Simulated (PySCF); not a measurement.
Computed with PySCF 2.14.0 with TPSSh-D3(BJ)/def2-TZVP // r2SCAN-D4/def2-SVP. Isolated molecules, 0 K electronic values unless said otherwise. 

Reference species: [Ag(CO)(CN)] (neutral, multiplicity 1).

```yaml
mean_distance_from_the_central_atom_to_its_bonded_neighbours: 2.007 Å
HOMO: -7.67 eV
dipole_moment: 7.68 D
HOMO–LUMO gap: 4.16 eV
```

After one change: the mean distance from the central atom to its bonded neighbours goes up by 0.007 Å; the HOMO rises by 0.61 eV; the dipole moment rises by 4.14 D; the HOMO–LUMO gap rises by 0.45 eV.

**Question.** Name the change that produced these shifts. The new species is one of these.
A. [Ag(CNH)(CN)]
B. [Ag(C2H4)(H)]
C. [Ag(NH3)(Cl)]
D. [Ag(C2H4)(CN)]

**Answer.** A, [Ag(CNH)(CN)]
